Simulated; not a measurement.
Values are calculated unless marked as measured or tabulated.
Q: Coulomb parameter of the 4d shell of the technetium ion Tc+ in the model configuration [Kr] 4d5 5s1, as a second difference U = [E(n + 0.25) + E(n - 0.25) - 2 E(n)] / (0.25)^2 with all orbitals relaxed. "Bare": the charge of the atom changes with n. "Screened": the 5s shell takes up the change at fixed total charge, which measures U(4d,4d) + U(5s,5s) - 2 U(4d,5s). Level of theory: scalar-relativistic Kohn-Sham, BLYP, spin-unpolarised, spherical densities, point nucleus (a radial shooting solver on a logarithmic mesh with Libxc functionals). Estimate both.

A: U(bare) = 10.681 eV, U(screened by 5s) = 1.538 eV, against the Slater integral F0(4d,4d) = 14.792 eV with frozen orbitals.

Timing: 5 timed runs behind this took 0.12 to 0.13 s of wall time each (median 0.12 s), on one thread (processor not recorded).
